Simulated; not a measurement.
One change: `BB(C)F` becomes `CCB(C)F`.

PBE0-D4/def2-TZVP geometries, multiplicity 1. Each molecule was computed in one conformer, which needn't be the lowest.

```tsv
property	`BB(C)F`
HOMO–LUMO gap (PBE/def2-TZVPP) / eV	3.59
HOMO–LUMO gap (B3LYP/def2-TZVPP) / eV	5.64
ideal-gas entropy at 298 K and 1 bar (rigid rotor, harmonic PBE0-D4/def2-TZVP) / J/(mol·K)	316
HOMO energy (ωB97M-V/def2-TZVPP) / eV	-10.31
HOMO–LUMO gap (ωB97M-V/def2-TZVPP) / eV	10.30
LUMO energy (PBE/def2-TZVPP) / eV	-3.00
```

Task: Give the same properties after the change, and the shifts. (Estimate.)

Result: Computed: 
```csv
property,`CCB(C)F`,shift
HOMO–LUMO gap (PBE/def2-TZVPP) / eV,5.96,2.37
HOMO–LUMO gap (B3LYP/def2-TZVPP) / eV,8.03,2.39
"ideal-gas entropy at 298 K and 1 bar (rigid rotor, harmonic PBE0-D4/def2-TZVP) / J/(mol·K)",351,35
HOMO energy (ωB97M-V/def2-TZVPP) / eV,-10.69,-0.38
HOMO–LUMO gap (ωB97M-V/def2-TZVPP) / eV,12.66,2.36
LUMO energy (PBE/def2-TZVPP) / eV,-0.94,2.06
```

With PBE0 the HOMO falls by 0.35 eV and the LUMO rises by 2.07 eV, so the gap widens by about 2.42 eV. PBE moves the HOMO by -0.30 eV and ωB97M-V by -0.38 eV. The zero-point energy changes by 120.4 kJ/mol with +12 modes. Modes under 60 cm⁻¹, often nearly free rotors, make the harmonic entropy too high.

B3LYP here is the variant with VWN-RPA as its local correlation; programs differ in this.

Positive LUMOs are unbound, so they and the gaps depend on the basis.

Wall times of runs on species here (9 to 13 atoms): PBE0-D4/def2-TZVPP single point (2 runs), 2 to 2.1 s each; B97M-V/def2-TZVPP single point (2 runs), 5.5 s each; wB97M-V/def2-TZVPP single point (2 runs), 7 to 7.5 s each; PBE0-D4/def2-TZVP relaxation (2 runs), 20 to 44 s each; PBE0-D4/def2-TZVP vibrational analysis (2 runs), 75 s to 2.1 min each. They ran on 2 to 4 threads of AMD EPYC 7B13 or Intel Xeon at 2.6 GHz. The hosts were shared, and the program was a development build.
